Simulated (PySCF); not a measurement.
**Nuclear quadrupole coupling in `C=CP(CP)[As](C)C`**

Compound: C5H13AsP2.
Geometry (PBE0-D3(BJ)/def2-SVP, Å), atoms numbered from 1 in this order:
```xyz
21
C5H13AsP2 angstrom
C     -1.0611    2.5655   -1.3673
C     -1.1243    1.2354   -1.2474
P     -0.6985    0.3752    0.3070
C     -1.9045   -1.0452    0.1731
P     -1.5445   -2.3748    1.4306
As     1.2319   -0.7099   -0.4984
C      2.2398    0.9592   -0.7703
C      1.9971   -1.1451    1.2638
H     -1.2947    3.0653   -2.3128
H     -0.7723    3.2022   -0.5243
H     -1.4278    0.6283   -2.1120
H     -2.9170   -0.6298    0.2949
H     -1.8407   -1.5100   -0.8252
H     -2.8001   -3.0522    1.3495
H     -1.9188   -1.6307    2.5919
H      3.3036    0.7047   -0.8901
H      2.1268    1.6458    0.0822
H      1.8896    1.4572   -1.6846
H      3.0563   -1.4109    1.1256
H      1.9195   -0.2955    1.9575
H      1.4665   -2.0114    1.6831
```

Field gradients from the PBE0/pcSseg-1 density (PySCF, non-relativistic), principal values in atomic units, ordered |Vxx| ≤ |Vyy| ≤ |Vzz|:

| atom | Vxx | Vyy | Vzz |
| --- | --- | --- | --- |
| As6 | 1.1051 | 1.3814 | -2.4865 |

Question: Find the asymmetry η = (Vxx − Vyy)/Vzz and the couplings χ = eQV/h (234.96 MHz × Q in barn × V in au), with Q(75As) = 0.314 b.

Answer: 
```json
{"atom": "As6", "environment": "arsenic bonded to 2 C and P", "nucleus": "75As", "η": "0.11", "χzz (MHz)": "-183.5", "χxx (MHz)": "81.5", "χyy (MHz)": "101.9"}
```

The tensor is traceless: Vxx + Vyy + Vzz = 0.

Question: What is Vzz at As6 in SI units (1 au = 9.71736 × 10²¹ V/m²)?

Answer: -2.4865 au = -24.163 × 10²¹ V/m².

Question: What couplings would deuterons (Q(2H) = 0.00286 b) have in place of the hydrogens, at this geometry?

Answer: 
```tsv
atom	bonded to	bond length (Å)	Vzz (au)	η	χzz (kHz)
H9	C1	1.095	0.3034	0.04	204
H10	C1	1.095	0.3003	0.05	202
H11	C2	1.099	0.2961	0.05	199
H12	C4	1.101	0.2927	0.02	197
H13	C4	1.103	0.2878	0.02	193
H14	P5	1.429	0.1689	0.09	113
H15	P5	1.429	0.1674	0.10	113
H16	C7	1.100	0.2968	0.00	199
H17	C7	1.100	0.2947	0.01	198
H18	C7	1.098	0.2976	0.01	200
H19	C8	1.101	0.2962	0.01	199
H20	C8	1.100	0.2959	0.01	199
H21	C8	1.099	0.2922	0.00	196
```

Isolated species at its PBE0-D3(BJ)/def2-SVP geometry (one conformer only). The calculation is non-relativistic, for arsenic too. The small basis limits the accuracy of the gradients.

The run behind these numbers computed NMR shieldings as well. Hardware: AMD EPYC 7R13, one thread, no GPU, shared host with 96 logical CPUs at a one-minute load of 18. Cost: 45 s of wall time, 1.1 GiB resident at most.
